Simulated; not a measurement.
Species: Pd+. Configuration: [Kr] 4d9 (the NIST ground configuration).

All-electron calculation, scalar-relativistic Kohn-Sham, SCAN, spin-polarised, spherical densities, finite nucleus; open shells are filled with parallel spins first (spin-orbit coupling, left out, can overturn this in heavy ions); meta-GGA in the generalised Kohn-Sham scheme; Fermi nuclear charge, rms radius 4.5318 fm. Program: a radial shooting solver on a logarithmic mesh with Libxc functionals.

Energy parts (eV):
total: -137323.091
kinetic: 142439.994
electron-nucleus: -331327.865
Hartree: 55496.354
exchange-correlation: -3931.574

Orbitals (lengths in bohr, moments of r in powers of bohr):
orbital	occ.	eigenvalue (eV)	<1/r>
1s up	1	-24225.27	48.23
1s down	1	-24225.27	48.23
2s up	1	-3561.485	10.96
2s down	1	-3561.300	10.96
2p up	3	-3190.744	10.58
2p down	3	-3190.595	10.58
3s up	1	-657.4402	3.839
3s down	1	-657.3677	3.839
3p up	3	-534.4403	3.651
3p down	3	-534.3407	3.651
3d up	5	-340.0472	3.418
3d down	5	-339.8642	3.418
4s up	1	-99.7503	1.444
4s down	1	-98.8460	1.446
4p up	3	-64.6148	1.296
4p down	3	-63.6692	1.297
4d up	5	-15.1249	0.9357
4d down	4	-14.2553	0.9297

The highest occupied level is 4d down at -14.255 eV. The spin density at the nucleus is -0.9013 e/bohr^3 (1s -0.0320, 2s -0.3492, 3s 0.3497, 4s -0.8698). Spin moment in Bohr magnetons: 1. The electron density at the nucleus is 1.359e+05 e/bohr^3 (large components only).

Run on one thread of a shared host, so times are rough (Arm Neoverse V1): 0.2 s of CPU time, 0.2 s wall, 14 iterations on 2259 mesh points.
